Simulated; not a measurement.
Reactions of C₃H₁₁HfNO₃ (`CC[N](C)[Hf]([OH])([OH])[OH]`).

Isolated molecules relaxed with PBE0-D4/def2-TZVP; ΔE leaves out vibrations. CBS: MP2 limit from def2 TZ/QZ plus the TZ coupled-cluster correction, frozen cores. This one scheme is used for every species. def2 core potentials past Kr. For Hf outer-core shells are correlated without core-valence functions, which leaves a few kJ/mol of doubt a bond. Each species was taken in one conformer, which may not be the lowest.

Problem. Order these by ΔE at CCSD(T)/CBS, lowest first. (An estimate is asked.)
A. `CC[N](C)[Hf]([OH])([OH])[OH]` + `O[Si](F)(F)F` → `CC[N](C)[Hf]([OH])([OH])[F]` + `O[Si](O)(F)F`
B. `CC[N](C)[Hf]([OH])([OH])[OH]` + CH₄ → `[CH3][Hf]([OH])([OH])[OH]` + `CCNC`
C. `CC[N](C)[Hf]([OH])([OH])[OH]` + `CCNC` → `CC[N](C)[Hf]([OH])([OH])[N](C)CC` + H₂O
D. `CC[N](C)[Hf]([OH])([OH])[OH]` + `N=C=O` → `O=C=[N][Hf]([OH])([OH])[OH]` + `CCNC`
E. `CC[N](C)[Hf]([OH])([OH])[OH]` + NH₃ → `[NH2][Hf]([OH])([OH])[OH]` + `CCNC`
F. `CC[N](C)[Hf]([OH])([OH])[OH]` + `CBCl` → `[CH3][Hf]([OH])([OH])[OH]` + `CCN(C)BCl`

Solution. D (-84.3 kJ/mol), F (-47.0 kJ/mol), A (-17.8 kJ/mol), E (+2.8 kJ/mol), C (+62.0 kJ/mol), B (+100.2 kJ/mol).

Largest T1 diagnostic: 0.018, for `N=C=O`.

Wall-clock times of runs on species here: PBE0-D4/def2-TZVP vibrational analysis (11 runs), 0.8 s to 4.1 min each. They ran on 2 to 4 threads of various AMD EPYC, Arm Neoverse and Intel Xeon processors (where recorded). Some shared hosts; development build.
